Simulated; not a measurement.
Problem. These are the eigenvalues of the occupied orbitals of an atom or ion with whole-number occupations (Ry). All-electron calculation, scalar-relativistic Kohn-Sham, LB94 model potential, spin-polarised, spherical densities, finite nucleus; Fermi nuclear charge, rms radius of each element as measured or else 0.836 A^(1/3) + 0.57 fm. Program: a radial shooting solver on a logarithmic mesh with Libxc functionals.

1s down: -7594.572
1s up: -7594.572
2s down: -1493.465
2s up: -1493.461
2p down: -1282.765
2p up: -1282.762
3s up: -462.7493
3s down: -462.7405
3p up: -403.1561
3p down: -403.1411
3d up: -347.3232
3d down: -347.3159
4s up: -194.6674
4s down: -194.5042
4p up: -173.6973
4p down: -173.5437
4d up: -151.9873
4d down: -151.8365
4f up: -130.7515

Which element is it, and in what charge state? The configuration may be excited. Open shells, if any, are filled with parallel spins first.

Solution. Z = 87, francium, charge +40: Fr40+ in [Kr] 4d10 4f1. The list shows which subshells hold electrons but not how many an open one holds; the 1s level, -3797.3 hartree, gives Z - s = 87.1 by -(Z - s)^2/2, which with screening and relativity narrows Z to a few neighbours, and the depths of the outer levels then fix element, charge and occupations together.

Run time: the calculation behind this took 0.27 s on one thread (processor not recorded).
